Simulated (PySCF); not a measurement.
The PySCF input:
```python
from pyscf import gto, scf, dft

mol = gto.Mole()
mol.atom = '''
    C     2.814844    0.102142    0.207292
    C     1.576032    0.338249   -0.196390
    F     1.317696    1.206130   -1.190655
    C     0.374599   -0.317866    0.396068
    O     0.439453   -1.119796    1.294962
    O    -0.747443    0.086747   -0.181632
    C    -1.961912   -0.481663    0.311838
    C    -3.117084    0.107091   -0.474346
    H     2.979968   -0.598267    1.004756
    H     3.660180    0.592267   -0.241223
    H    -1.910897   -1.570449    0.198518
    H    -2.045671   -0.255972    1.380926
    H    -3.139568    1.186683   -0.354157
    H    -3.005464   -0.121264   -1.530691
    H    -4.052767   -0.311495   -0.115657
'''
mol.basis = '6-311++g**'
mol.charge = 0
mol.spin = 0
mol.verbose = 3
mol.build()

mf = dft.RKS(mol)
mf.xc = 'r2scan'
mf = mf.density_fit(auxbasis='def2-universal-jkfit')
mf.kernel()
```

Problem. What does this run give for the dipole moment, Mulliken (on the basis functions themselves) charges in atom order, HOMO-LUMO gap, nuclear repulsion energy, total energy?

Solution. 
```
Quantity                                                                                                                                                                                                       Result
------------------------------------------------------------------  -------------------------------------------------------------------------------------------------------------------------------------------------
dipole moment                                                                                                                                                                                                  0.90 D
Mulliken (on the basis functions themselves) charges in atom order  C1 -0.42, C2 0.50, F3 -0.16, C4 -0.21, O5 -0.28, O6 0.01, C7 -0.11, C8 -0.61, H9 0.16, H10 0.21, H11 0.20, H12 0.20, H13 0.17, H14 0.17, H15 0.16
HOMO-LUMO gap                                                                                                                                                                                                 4.72 eV
nuclear repulsion energy                                                                                                                                                                                  375.7884 Eh
total energy                                                                                                                                                                                           -444.922262 Ha
```

The Mulliken charges are distorted by the diffuse functions of this basis: the negative carbonyl carbon (C4) and the nearly neutral ester oxygen (O6) are artefacts of the partitioning, not the real polarity of the bonds.

Problem. Roughly what does it cost on one core?

Solution. around 70 core-seconds (rough).
